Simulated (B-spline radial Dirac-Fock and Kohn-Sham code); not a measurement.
## Binding energies of Cm⁷⁵⁺

System: curium as Cm⁷⁵⁺ in the configuration [Ar] 3d3; nuclear rms radius 5.8153 fm (A = 247).

Input of the calculation (task.json; shells as n, l, electrons):

```json
{"items": [{
  "Z": 96,
  "q": 75,
  "cfg": [[1, 0, 2], [2, 0, 2], [2, 1, 6], [3, 0, 2], [3, 1, 6], [3, 2, 3]],
  "A": 247,
  "rrms": 5.8153,
  "do": ["binding"]
}]}
```

Launch: `python xray_run.py task.json out`

Model: multi-electron Dirac-Fock with separately optimised hole states, Breit and Lamb-shift corrections added in first order. Program: a radial finite-basis atomic code. No correlation. Energies are counted from the vacuum level.

All terms are in eV, carry their sign (relaxation lowers the binding energy) and add up to the binding energy; ⟨r⟩ is the mean radius of the orbital in the initial state.

| subshell | −ε (Koopmans) | relaxation | Breit | self-energy | vacuum polarisation | binding energy | ⟨r⟩ (bohr) |
| --- | --- | --- | --- | --- | --- | --- | --- |
| K (1s) | 135477.0 | -48.08 | -557.91 | -407.50 | 108.44 | 134572.0 | 0.013 |
| L1 (2s) | 30813.6 | -12.93 | -71.27 | -69.78 | 18.00 | 30677.6 | 0.053 |
| L2 (2p1/2) | 29990.2 | -17.09 | -115.36 | -8.07 | 2.54 | 29852.2 | 0.042 |
| L3 (2p3/2) | 25184.6 | -12.52 | -58.19 | -6.94 | -0.45 | 25106.5 | 0.053 |
| M1 (3s) | 11843.3 | -1.80 | -17.07 | -18.16 | 4.67 | 11810.9 | 0.132 |
| M2 (3p1/2) | 11499.4 | -2.33 | -27.66 | -2.83 | 0.78 | 11467.4 | 0.123 |
| M3 (3p3/2) | 10247.5 | -1.63 | -13.82 | -2.34 | -0.12 | 10229.6 | 0.140 |
| M4,5 (3d) | 9683.2 | -2.21 | -8.76 | 0.32 | -0.13 | 9672.4 | 0.124 |

For the deepest level, K (1s), the Breit terms make up -0.415 % of the binding energy, QED -0.222 % and orbital relaxation -0.036 %.

Going to the tabulated ground configuration of the next ion removes an electron from M4,5 (3d), computed at 9672.4 eV. NIST lists 9820 ± 100 eV as the ionisation energy of this species (theoretical), +147.56 eV from the computed value. Where a p, d or f shell is open in either ion the computed value averages over both j values and all terms, while the table refers to the lowest levels; that difference holds spin-orbit splitting (largest in heavy or highly charged ions), term energies where several electrons share open shells, and correlation, and it can reach 10 % or more.
